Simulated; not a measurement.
Task: All-electron atom: Hs IV in [Rn] 5f13 6d4 7p2 (not the ground configuration). All-electron calculation, scalar-relativistic Kohn-Sham, r2SCAN, spin-polarised, spherical densities, finite nucleus; open shells are filled with parallel spins first (spin-orbit coupling, left out, can overturn this in heavy ions); meta-GGA in the generalised Kohn-Sham scheme; Fermi nuclear charge, rms radius 5.97 fm (estimated from 0.836 A^(1/3) + 0.57 fm). Program: a radial shooting solver on a logarithmic mesh with Libxc functionals. Some entries of the table are withheld. Estimate them.

| orbital | occ. | eigenvalue (eV) | <1/r> (bohr^-1) |
|---|---|---|---|
| 1s up | 1 | -174347.8 | 170.6 |
| 1s down | 1 | -174347.8 | 170.6 |
| 2s up | 1 | -34943.00 | 40.33 |
| 2s down | 1 | -34942.76 | 40.33 |
| 2p up | 3 | -26930.44 | 29.85 |
| 2p down | 3 | -26930.21 | 29.85 |
| 3s up | 1 | -9317.648 | 14.51 |
| 3s down | 1 | -9317.275 | 14.51 |
| 3p up | 3 | -7162.420 | 11.66 |
| 3p down | 3 | -7161.999 | 11.66 |
| 3d up | 5 | -5745.859 | 10.55 |
| 3d down | 5 | -5745.423 | 10.55 |
| 4s up | 1 | -2644.012 | 6.351 |
| 4s down | 1 | -2643.690 | 6.350 |
| 4p up | 3 | -1943.916 | 5.278 |
| 4p down | 3 | -1943.719 | 5.277 |
| 4d up | 5 | -1401.853 | 4.732 |
| 4d down | 5 | -1401.574 | 4.732 |
| 4f up | 7 | -884.0655 | 4.376 |
| 4f down | 7 | -883.6159 | 4.376 |
| 5s up | 1 | -691.9579 | 2.973 |
| 5s down | 1 | -690.6182 | 2.974 |
| 5p up | 3 | -463.2165 | 2.473 |
| 5p down | 3 | -461.7369 | 2.473 |
| 5d up | 5 | -268.8359 | 2.109 |
| 5d down | 5 | -267.3196 | 2.109 |
| 6s up | 1 | -150.1137 | 1.331 |
| 6s down | 1 | -147.8566 | 1.341 |
| 6p up | 3 | -90.2897 | 1.038 |
| 5f up | 7 | (1) | (2) |
| 5f down | 6 | (3) | (4) |
| 6p down | 3 | -86.7736 | 1.054 |
| 6d up | 4 | -42.1728 | 0.7480 |
| 6d down | 0 | -37.0822 | 0.7650 |
| 7p up | 2 | -25.8606 | 0.4356 |

Result: 
(1) 5f up eigenvalue (eV): -89.1939
(2) 5f up <1/r> (bohr^-1): 1.652
(3) 5f down eigenvalue (eV): -87.3510
(4) 5f down <1/r> (bohr^-1): 1.660

The run behind this took 0.31 s on one thread (processor not recorded).
